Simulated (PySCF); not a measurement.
# Substituent chemical shifts

Parent skeleton `[CH3:1][CH2:2][B:3]([F:4])[F:5]`; one hydrogen on atom 1 is replaced by X. Hydrogens on one atom are averaged.

Theoretical values (PySCF): PBE0-D3(BJ)/def2-SVP structure, PBE0/pcSseg-1 with gauge-including orbitals. One computed conformer, relativity neglected, rapidly exchanging positions averaged, no solvent.

Chemical shifts δ = σref − σ; TMS for $^{13}$C, $^{1}$H; $^{11}$B against BF3·OEt2; CFCl3 for $^{19}$F, all at this level.

Parent (X = H): C1 8.1, C2 6.6, B3 30.3, F4/F5 -64.9, H(C1) 0.98, H(C2) 0.91 ppm. Effects are Δδ = δ(X) − δ(H), positive for deshielding.

**Question.** Order these by the shift of C1, most shielded first.
A. X = CHF2
B. X = CH2CF3
C. X = CHCl2
D. X = BCl2

**Answer.** B (+9.3 ppm), D (+17.0 ppm), A (+22.0 ppm), C (+29.9 ppm).

**Question.** Order these by the shift of C2, most shielded first.
A. X = CHCl2
B. X = CHF2
C. X = CH3
D. X = BCl2
E. X = CH2CF3

**Answer.** A (-1.5 ppm), B (+0.7 ppm), D (+3.6 ppm), E (+6.1 ppm), C (+9.9 ppm).

**Question.** Order these by the shift of H(C1), most shielded first.
A. X = CHCl2
B. X = BCl2
C. X = CH3

**Answer.** C (+0.32 ppm), B (+0.65 ppm), A (+0.87 ppm).

Unscaled 19F shifts against computed CFCl3 carry errors that often reach 10 to 50 ppm.

Time and hardware: 6 timed runs behind this (PBE0/pcSseg-1 NMR shielding; inputs of 10 to 16 atoms) took 5.7 to 65 s of wall time each (median 16 s), on one thread of various Arm Neoverse and Intel Xeon processors. The hosts were shared with other jobs, which can slow a run.
